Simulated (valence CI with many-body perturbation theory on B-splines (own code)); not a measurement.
## Lr30+: magnetic and hyperfine properties of the levels

Calculated by valence CI with perturbative core correlation (CI+MBPT): five valence electrons over a frozen Dirac-Fock core [Xe] 4f14, a basis of 7 s, 7 p, 8 d, 6 f, 4 g, 1 h functions for each j, with the one-electron correlation potential Σ1 (screened to all orders), the two-electron term Σ2, the three-electron term Σ3, Breit, model QED; selected single and double excitations, second order for the rest, scaled by the run's own slope (own B-spline code, finite nucleus).

No measured spectrum was set against this ion. As an estimate, large intervals hold to a few tenths of a per cent, small ones and those within an open d or f shell to about a per cent. Among the levels kept, up to 250 cm⁻¹ of a level comes from second order outside the variational space, and about a tenth of that is noise between levels of different J, which matters for small intervals. Excitations out of the core, of the other parity, are not computed and may begin above about 106 eV (a cautious bound); beyond it only levels of the ground parity were kept, without lifetimes.

A/g_I is the dipole constant over the nuclear g factor μ/I (μ in nuclear magnetons, uniformly magnetised nucleus), B/Q the quadrupole constant per barn. Both hold the static response of the core; the bare values leave it out. Large factors of s and p1/2 electrons are usually good to 5 to 10 %; those of open d and f shells near neutrality can be off by tens of per cent, and small factors of p3/2, d and f electrons come from cancelling terms and can be off by a factor of two or in sign, in half-filled shells by more. B is blank for J = 1/2, where it vanishes, and for nearly pure S terms. Energies count from the lowest level.

Levels are named by their leading jj configuration (3d3/2^4 stands for four electrons in 3d with j = 3/2), which in mixed levels can hold well under half, so a name can repeat and another be missing. Letters in brackets count levels of one name in rising energy.

| Level | E (cm⁻¹) | g | A/g_I (MHz) | A/g_I bare | B/Q (MHz/b) | B/Q bare |
| --- | --- | --- | --- | --- | --- | --- |
| (5d3/2^4 5d5/2) J=5/2 | 0 | 1.270 | 5280 | 7930 | 17600 | 15600 |
| (5d3/2^3 5d5/2^2) J=5/2 [a] | 152720 | 1.341 | 1400 | 4240 | 5670 | 4870 |
| (5d3/2^3 5d5/2^2) J=7/2 [a] | 178620 | 1.174 | 7440 | 9100 | 22200 | 20300 |
| (5d3/2^3 5d5/2^2) J=3/2 [a] | 181920 | 1.147 | 10400 | 12300 | 16600 | 15100 |
| (5d3/2^3 5d5/2^2) J=11/2 | 185180 | 1.103 | 11000 | 12400 | -3500 | -3800 |
| (5d3/2^3 5d5/2^2) J=9/2 | 194470 | 1.138 | 9360 | 10900 | 20500 | 18600 |
| (5d3/2^3 5d5/2^2) J=5/2 [b] | 201630 | 1.129 | 9920 | 11500 | -1430 | -1180 |
| (5d3/2^3 5d5/2^2) J=1/2 | 209230 | 1.754 | -12800 | -6950 |  |  |
| (5d3/2^3 5d5/2^2) J=7/2 [b] | 211040 | 1.067 | 12600 | 13800 | -24500 | -22400 |
| (5d3/2^3 5d5/2^2) J=3/2 [b] | 248600 | 0.802 | 22600 | 22000 | -22600 | -20700 |
| (5d3/2^2 5d5/2^3) J=5/2 [a] | 329300 | 1.331 | 294 | 2720 | 938 | 859 |
| (5d3/2^2 5d5/2^3) J=7/2 [a] | 348870 | 1.216 | 5900 | 7850 | -558 | -513 |
| (5d3/2^2 5d5/2^3) J=11/2 | 353250 | 1.097 | 10800 | 12000 | 221 | 220 |
| (5d3/2^2 5d5/2^3) J=9/2 [a] | 355970 | 1.148 | 8720 | 10300 | -1770 | -1620 |
| (5d3/2^2 5d5/2^3) J=1/2 [a] | 362770 | 0.449 | 38700 | 36400 |  |  |
| (5d3/2^2 5d5/2^3) J=13/2 | 367230 | 1.074 | 11900 | 13000 | -29.5 | -5.60 |
| (5d3/2^2 5d5/2^3) J=3/2 [a] | 368510 | 1.169 | 8240 | 9990 | 42.4 | -28.2 |
| (5d3/2^2 5d5/2^3) J=5/2 [b] | 370050 | 1.020 | 14000 | 14800 | -1940 | -1700 |
| (5d3/2^2 5d5/2^3) J=9/2 [b] | 384620 | 1.110 | 10300 | 11700 | 547 | 512 |
| (5d3/2^2 5d5/2^3) J=7/2 [b] | 388230 | 0.990 | 15400 | 16100 | -650 | -552 |
| (5d3/2^2 5d5/2^3) J=5/2 [c] | 390670 | 1.056 | 12500 | 13500 | 1520 | 1310 |
| (5d3/2^2 5d5/2^3) J=3/2 [b] | 391630 | 0.868 | 20300 | 20100 | 1580 | 1500 |
| (5d3/2^2 5d5/2^3) J=1/2 [b] | 404420 | 1.755 | -15400 | -10100 |  |  |
| (5d3/2^2 5d5/2^3) J=7/2 [c] | 407140 | 1.036 | 13600 | 14500 | 403 | 340 |
| (5d3/2^2 5d5/2^3) J=9/2 [c] | 425170 | 1.106 | 10500 | 11800 | 4830 | 4540 |
| (5d3/2^2 5d5/2^3) J=3/2 [c] | 453500 | 1.187 | 7290 | 9120 | -3970 | -3660 |
| (5d3/2^2 5d5/2^3) J=5/2 [d] | 463780 | 1.186 | 7300 | 9110 | 3630 | 3420 |
| (5d3/2 5d5/2^4) J=5/2 [a] | 530480 | 1.251 | 3180 | 5050 | -6880 | -6030 |
| (5d3/2 5d5/2^4) J=7/2 [a] | 550960 | 1.189 | 7100 | 8890 | -24100 | -22000 |
| (5d3/2 5d5/2^4) J=3/2 [a] | 555930 | 1.014 | 12800 | 13200 | -17200 | -15600 |
| (5d3/2 5d5/2^4) J=11/2 | 557840 | 1.078 | 11500 | 12600 | 3270 | 3620 |
| (5d3/2 5d5/2^4) J=9/2 | 569840 | 1.120 | 9720 | 11100 | -24000 | -21800 |
| (5d3/2 5d5/2^4) J=5/2 [b] | 579060 | 1.114 | 10000 | 11300 | 3550 | 3200 |
| (5d3/2 5d5/2^4) J=7/2 [b] | 585550 | 1.022 | 13600 | 14300 | 27200 | 24900 |
| (5d3/2 5d5/2^4) J=1/2 | 597830 | 1.367 | -6180 | -4740 |  |  |
| (5d3/2 5d5/2^4) J=3/2 [b] | 634380 | 0.859 | 21700 | 21700 | 25600 | 23500 |
| (5d5/2^5) J=5/2 | 749610 | 1.163 | 7250 | 8660 | -22800 | -20500 |
| (5d3/2^4 6s) J=1/2 | 1561300 | 2.152 | 1050000 | 1000000 |  |  |

The run behind this took 15 min of wall time on one thread of Intel Xeon at 2.3 GHz. The host was shared with other jobs, which can slow a run.
